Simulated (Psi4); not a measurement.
Here is a job for Psi4, on the anion [CH-]=CC#N with the C–H bond at its terminal carbon stretched to 1.5 times its length.
```
memory 2 GB

molecule {
-1 1
C    -0.29085219   -1.68925099    0.01404687
C     0.49767615   -0.58077414   -0.00168065
C    -0.03750760    0.70088789   -0.00410519
H     0.70280047   -3.08201848    0.01219316
H     1.61946705   -0.53333380   -0.01420507
N    -0.42956402    1.79513142   -0.00688174
}

set {
  basis 3-21g
  stability_analysis check
  scf_type pk
}

energy('scf')
print_variables()
```

What is the computed nuclear repulsion energy (HF/3-21G (Psi4))?

81.7141 Eh

What is the computed number of basis functions (HF/3-21G)?

40

The nuclear repulsion energy follows from the nuclear charges and positions alone, so it doesn't depend on the method or basis.
